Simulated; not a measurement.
Species: neutral copernicium. Configuration: [Rn] 5f14 6d10 7s2 (a chosen configuration; the ground configuration is not known). Calculated with a radial shooting solver on a logarithmic mesh with Libxc functionals: scalar-relativistic Kohn-Sham, r2SCAN, spin-unpolarised, spherical densities, finite nucleus; meta-GGA in the generalised Kohn-Sham scheme; Fermi nuclear charge, rms radius 6.07 fm (estimated from 0.836 A^(1/3) + 0.57 fm); hard spherical wall at 10 bohr.

Unscreened Slater integrals over Kohn-Sham orbitals (eV). Empty in this configuration: 7p.

integral,value
"F0(6d,6d)",14.165
"F2(6d,6d)",7.3966
"F4(6d,6d)",4.9117
"F0(6d,7s)",11.425
"G2(6d,7s)",3.9880
"F0(6d,6p)",16.521
"F2(6d,6p)",7.9509
"G1(6d,6p)",8.8625
"G3(6d,6p)",5.5658
"F0(6d,5f)",17.989
"F2(6d,5f)",5.1866
"F4(6d,5f)",2.5490
"G1(6d,5f)",1.6827
"G3(6d,5f)",1.5325
"G5(6d,5f)",1.2434
"F0(6d,7p)",7.4380
"F2(6d,7p)",2.2195
"G1(6d,7p)",1.1378
"G3(6d,7p)",0.83441
"F0(7s,7s)",10.077
"F0(7s,6p)",12.373
"G1(7s,6p)",1.3602
"F0(7s,5f)",12.979
"G3(7s,5f)",0.51687
"F0(7s,7p)",7.1080
"G1(7s,7p)",3.0877
"F0(6p,6p)",20.909
"F2(6p,6p)",11.442
"F0(6p,5f)",24.580
"F2(6p,5f)",9.8849
"G2(6p,5f)",4.6455
"G4(6p,5f)",3.7292
"F0(6p,7p)",7.6638
"F2(6p,7p)",1.3827
"G0(6p,7p)",0.18982
"G2(6p,7p)",0.25980
"F0(5f,5f)",34.603
"F2(5f,5f)",17.670
"F4(5f,5f)",11.806
"F6(5f,5f)",8.7855
"F0(5f,7p)",7.8239
"F2(5f,7p)",0.75836
"G2(5f,7p)",0.15151
"G4(5f,7p)",0.13720
"F0(7p,7p)",5.9070
"F2(7p,7p)",3.0918

Timing: the run behind this took 0.22 s on one thread (processor not recorded).
